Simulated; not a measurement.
Values are calculated unless marked as measured or tabulated.
Rh I, 45 electrons, occupied as [Ar] 3d10 4s2 4p5 4d8 5s1 6s1 (not the ground configuration).

Code: a radial shooting solver on a logarithmic mesh with Libxc functionals. Model: Dirac Kohn-Sham, OLYP, spin-unpolarised, spherical densities, point nucleus; open shells are shared between the two j in proportion to 2j + 1.

Energy parts (Ry):
| part | energy |
|---|---|
| total | -9569.91725 |
| kinetic | 9977.22822 |
| electron-nucleus | -23137.47503 |
| Hartree | 3871.08938 |
| exchange-correlation | -280.75981 |

Orbitals (lengths in bohr, moments of r in powers of bohr):
1s1/2: occ. 2; eigenvalue (Ry) -1693.131; <r^2> 0.001438; <1/r> 47.05; small-component weight 2.71e-02
2s1/2: occ. 2; eigenvalue (Ry) -246.3228; <r^2> 0.02368; <1/r> 10.79; small-component weight 5.62e-03
2p1/2: occ. 2; eigenvalue (Ry) -228.1605; <r^2> 0.01777; <1/r> 10.77; small-component weight 5.63e-03
2p3/2: occ. 4; eigenvalue (Ry) -217.5319; <r^2> 0.01910; <1/r> 10.17; small-component weight 5.43e-03
3s1/2: occ. 2; eigenvalue (Ry) -44.71052; <r^2> 0.1743; <1/r> 3.747; small-component weight 1.55e-03
3p1/2: occ. 2; eigenvalue (Ry) -37.59914; <r^2> 0.1704; <1/r> 3.650; small-component weight 1.50e-03
3p3/2: occ. 4; eigenvalue (Ry) -35.76657; <r^2> 0.1798; <1/r> 3.507; small-component weight 1.44e-03
3d3/2: occ. 4; eigenvalue (Ry) -23.18754; <r^2> 0.1615; <1/r> 3.336; small-component weight 1.33e-03
3d5/2: occ. 6; eigenvalue (Ry) -22.82509; <r^2> 0.1644; <1/r> 3.299; small-component weight 1.31e-03
4s1/2: occ. 2; eigenvalue (Ry) -6.77188; <r^2> 1.075; <1/r> 1.416; small-component weight 3.82e-04
4p1/2: occ. 1.66667; eigenvalue (Ry) -4.59633; <r^2> 1.260; <1/r> 1.297; small-component weight 3.30e-04
4p3/2: occ. 3.33333; eigenvalue (Ry) -4.30344; <r^2> 1.332; <1/r> 1.253; small-component weight 3.15e-04
4d3/2: occ. 3.2; eigenvalue (Ry) -1.04790; <r^2> 2.468; <1/r> 0.9382; small-component weight 1.89e-04
4d5/2: occ. 4.8; eigenvalue (Ry) -1.01442; <r^2> 2.529; <1/r> 0.9266; small-component weight 1.85e-04
5s1/2: occ. 1; eigenvalue (Ry) -0.61599; <r^2> 9.454; <1/r> 0.4484; small-component weight 4.89e-05
6s1/2: occ. 1; eigenvalue (Ry) -0.10006; <r^2> 83.34; <1/r> 0.1424; small-component weight 5.47e-06

The highest occupied level is 6s1/2 at -1.361 eV. Summed over all electrons, <r^2> = 124.7 bohr^2, which gives a Langevin (diamagnetic) susceptibility term of -98.8 x 10^-6 cm^3/mol.

The calculation behind this needed 0.22 s of wall time on one thread of Intel Xeon Platinum 8375C. The host was shared with other jobs.
